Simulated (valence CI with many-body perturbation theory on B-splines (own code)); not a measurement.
The numbers below are computed, except where a source is named.
Cf49+: what each term of the Hamiltonian does

Level of theory: configuration interaction combined with many-body perturbation theory (CI+MBPT): three valence electrons over a frozen Dirac-Fock core [Kr] 4d10, radial functions for each j: 8 s, 8 p, 9 d, 9 f, 6 g, 3 h, 2 i, with the one-electron correlation potential Σ1 (screened to all orders), the two-electron term Σ2, the three-electron term Σ3, Breit, model QED; selected single and double excitations, second order for the rest, scaled by the run's own slope (own B-spline code, finite nucleus).

The last digits are not significant, and no measured levels were compared; by estimate large intervals hold to a few tenths of a per cent, small ones and those within an open d or f shell to about a per cent. Core correlation moves these levels by up to 7500 cm⁻¹, and in measured spectra 5 to 20 % of such shifts remained as error; rates that hang on mixing are uncertain with them. Only levels of the ground parity were solved; by the run's estimate the other parity begins above the list, which can be wrong where configurations are misplaced.

Each rung adds one term. CI alone is the Dirac-Coulomb CI over the frozen core; QED comes last and gives the full result, which names the levels. Energies are above (4f5/2^3) J=9/2 on the same rung, in cm⁻¹.

Levels are named by their leading jj configuration (3d3/2^4 stands for four electrons in 3d with j = 3/2), which in mixed levels can hold well under half, so a name can repeat and another be missing. Letters in brackets count levels of one name in rising energy.

```csv
Level,CI alone
(4f5/2^3) J=3/2,65659
(4f5/2^3) J=5/2,107616
(4f5/2^2 4f7/2) J=11/2 [a],155868
(4f5/2^2 4f7/2) J=9/2 [a],190881
(4f5/2^2 4f7/2) J=13/2,215959
(4f5/2^2 4f7/2) J=5/2 [a],214874
(4f5/2^2 4f7/2) J=3/2 [a],215720
(4f5/2^2 4f7/2) J=7/2 [a],219054
(4f5/2^2 4f7/2) J=15/2,250263
(4f5/2^2 4f7/2) J=7/2 [b],248176
(4f5/2^2 4f7/2) J=1/2,268696
(4f5/2^2 4f7/2) J=5/2 [b],269152
(4f5/2^2 4f7/2) J=3/2 [b],270069
(4f5/2^2 4f7/2) J=11/2 [b],274989
(4f5/2^2 4f7/2) J=9/2 [b],296799
(4f5/2 4f7/2^2) J=13/2 [a],341214
```

Task: What do these energies become with core correlation, Breit and QED?

Result: (4f5/2^3) J=3/2 64557 (-1102); (4f5/2^3) J=5/2 105933 (-1683); (4f5/2^2 4f7/2) J=11/2 [a] 154119 (-1749); (4f5/2^2 4f7/2) J=9/2 [a] 188251 (-2630); (4f5/2^2 4f7/2) J=13/2 210115 (-5844); (4f5/2^2 4f7/2) J=5/2 [a] 212431 (-2443); (4f5/2^2 4f7/2) J=3/2 [a] 214779 (-941); (4f5/2^2 4f7/2) J=7/2 [a] 215847 (-3207); (4f5/2^2 4f7/2) J=15/2 240903 (-9360); (4f5/2^2 4f7/2) J=7/2 [b] 244642 (-3534); (4f5/2^2 4f7/2) J=1/2 264564 (-4132); (4f5/2^2 4f7/2) J=5/2 [b] 265067 (-4084); (4f5/2^2 4f7/2) J=3/2 [b] 265705 (-4365); (4f5/2^2 4f7/2) J=11/2 [b] 267357 (-7632); (4f5/2^2 4f7/2) J=9/2 [b] 288642 (-8157); (4f5/2 4f7/2^2) J=13/2 [a] 336398 (-4817).

Task: How does the ionisation energy move along the ladder, and which term matters most?

Result: CI alone 2610.8, + Σ1 2614.8, + Σ2 2622.3, + Σ3 2622.4, + Breit 2621.3, + QED 2621.6 eV. The largest step is Σ2, 7.5 eV. NIST lists 2580 ± 120 eV (theoretical).

The run behind this took 82 s of wall time on one thread of Intel Xeon at 2.3 GHz. The host was shared with other jobs.
